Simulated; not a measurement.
Gas-phase electronic energies from the program, PBE0-D4/def2-TZVP geometries. CCSD(T)/CBS adds triple-zeta CCSD(T) − MP2 to the extrapolated MP2 energy (def2 sets, frozen cores). Functionals use def2-TZVPP. B3LYP here is the variant with VWN-RPA as its local correlation; programs differ in this. Elements past krypton have def2 core potentials. For Se, Te outer-core shells are correlated without core-valence functions, which leaves a few kJ/mol of doubt a bond. Scalar relativity is left out up to krypton. Each species was taken in one conformer, which may not be the lowest.

`C[SiH](N)[TeH]` + H₂Se → `C[SiH](N)[SeH]` + H₂Te  (ligand exchange at the Si–Te bond)

| level | ΔE (kJ/mol) | difference from CCSD(T)/CBS |
| --- | --- | --- |
| PBE-D4 | -3.2 | 0.3 |
| r2SCAN-D4 | -5.9 | -2.4 |
| PBE0-D4 | -3.8 | -0.3 |
| B3LYP-D4 | -5.1 | -1.6 |
| ωB97X-V | -6.4 | -2.9 |
| ωB97M-V | -6.8 | -3.3 |
| B2PLYP | -6.1 | -2.6 |
| PBE | -4.3 | -0.8 |
| r2SCAN | -6.2 | -2.7 |
| PBE0 | -5.0 | -1.5 |
| B3LYP | -7.0 | -3.5 |
| HF/def2-TZVPP | -9.2 | -5.7 |
| MP2/def2-TZVPP | -3.5 | 0.0 |
| SCS-MP2/def2-TZVPP | -5.4 | -1.9 |
| CCSD/def2-TZVPP | -7.6 | -4.1 |
| CCSD(T)/def2-TZVPP | -6.8 | -3.3 |
| HF/def2-QZVPP | -8.8 | -5.3 |
| MP2/def2-QZVPP | -1.5 | 2.0 |
| SCS-MP2/def2-QZVPP | -3.4 | 0.1 |
| HF/CBS(def2) | -8.8 | -5.3 |
| MP2/CBS(def2) | -0.3 | 3.2 |
| CCSD/CBS(def2) | -4.3 | -0.8 |
| CCSD(T)/CBS | -3.5 | 0 |

Largest T1 diagnostic among the species: 0.010.

CCSD(T)/CBS has its own doubt, a few kJ/mol and more with outer-core shells, so smaller differences from it don't rank the levels.

Wall-clock times of runs on species here (3 to 11 atoms): PBE-D4/def2-TZVPP single point (4 runs), 0.3 to 2.3 s each on 2 to 4 threads; r2SCAN-D4/def2-TZVPP single point (4 runs), 0.6 to 4.3 s each on 2 to 4 threads; CCSD(T)/def2-QZVPP single point (2 runs), 3 to 7.5 s each on 2 threads; CCSD(T)/def2-TZVPP single point (4 runs), 0.75 s to 2.7 min each on 2 to 4 threads. They ran on AMD EPYC 7R13 or Arm Neoverse V2 (where recorded). Some hosts were shared with other jobs. The program was a development build.
